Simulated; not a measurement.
The numbers below are computed, except where a source is named.
Species: Am IV. Configuration: [Rn] 5f6.

Code: a radial shooting solver on a logarithmic mesh with Libxc functionals. Model: Dirac Kohn-Sham, LDA (Slater exchange, Perdew-Wang correlation), spin-unpolarised, spherical densities, finite nucleus; open shells fill j = l - 1/2 first; Fermi nuclear charge, rms radius 5.9048 fm.

Energy parts (hartree):
| part | energy |
|---|---|
| total | -30479.6661 |
| kinetic | 37926.2385 |
| electron-nucleus | -79148.5584 |
| Hartree | 11234.8263 |
| exchange-correlation | -492.1726 |

Orbitals (lengths in bohr, moments of r in powers of bohr; r(max) is where P^2 peaks):
| orbital | occ. | eigenvalue (hartree) | <r> | r(max) | <r^2> | <1/r> |
|---|---|---|---|---|---|---|
| 1s1/2 | 2 | -4594.177 | 0.01303 | 0.007671 | 0.0002394 | 129.7 |
| 2s1/2 | 2 | -869.5153 | 0.05383 | 0.04625 | 0.003506 | 33.04 |
| 2p1/2 | 2 | -840.7301 | 0.04334 | 0.03266 | 0.002393 | 33.06 |
| 2p3/2 | 4 | -675.7474 | 0.05399 | 0.04200 | 0.003554 | 23.65 |
| 3s1/2 | 2 | -222.4725 | 0.1403 | 0.1308 | 0.02270 | 11.98 |
| 3p1/2 | 2 | -209.0740 | 0.1315 | 0.1207 | 0.02029 | 11.91 |
| 3p3/2 | 4 | -170.7466 | 0.1506 | 0.1392 | 0.02637 | 9.412 |
| 3d3/2 | 4 | -149.2646 | 0.1295 | 0.1067 | 0.01970 | 9.319 |
| 3d5/2 | 6 | -141.6224 | 0.1351 | 0.1115 | 0.02131 | 8.833 |
| 4s1/2 | 2 | -58.41879 | 0.3041 | 0.2904 | 0.1046 | 5.144 |
| 4p1/2 | 2 | -52.27158 | 0.3016 | 0.2858 | 0.1037 | 5.041 |
| 4p3/2 | 4 | -42.10708 | 0.3390 | 0.3214 | 0.1306 | 4.180 |
| 4d3/2 | 4 | -32.25494 | 0.3343 | 0.3085 | 0.1288 | 4.006 |
| 4d5/2 | 6 | -30.40441 | 0.3453 | 0.3186 | 0.1372 | 3.834 |
| 4f5/2 | 6 | -17.42314 | 0.3314 | 0.2685 | 0.1282 | 3.581 |
| 4f7/2 | 8 | -16.92747 | 0.3367 | 0.2729 | 0.1323 | 3.517 |
| 5s1/2 | 2 | -13.90870 | 0.6266 | 0.5977 | 0.4393 | 2.311 |
| 5p1/2 | 2 | -11.44762 | 0.6488 | 0.6124 | 0.4730 | 2.202 |
| 5p3/2 | 4 | -8.93062 | 0.7288 | 0.6853 | 0.5965 | 1.877 |
| 5d3/2 | 4 | -5.30455 | 0.8080 | 0.7342 | 0.7416 | 1.656 |
| 5d5/2 | 6 | -4.92929 | 0.8360 | 0.7578 | 0.7939 | 1.590 |
| 6s1/2 | 2 | -2.83965 | 1.374 | 1.262 | 2.106 | 0.9751 |
| 6p1/2 | 2 | -2.10917 | 1.522 | 1.369 | 2.599 | 0.8694 |
| 6p3/2 | 4 | -1.68939 | 1.750 | 1.566 | 3.429 | 0.7371 |
| 5f5/2 | 6 | -1.09978 | 1.237 | 0.9425 | 1.851 | 1.073 |
| 5f7/2 | 0 | -1.05316 | 1.270 | 0.9612 | 1.955 | 1.045 |

The highest occupied level is 5f5/2 at -29.927 eV. Summed over all electrons, <r^2> = 50.70 bohr^2, which gives a Langevin (diamagnetic) susceptibility term of -40.2 x 10^-6 cm^3/mol.

Run on one thread of a shared host, so times are rough (Arm Neoverse V2): 0.18 s of CPU time, 0.18 s wall, 15 iterations on 2259 mesh points.
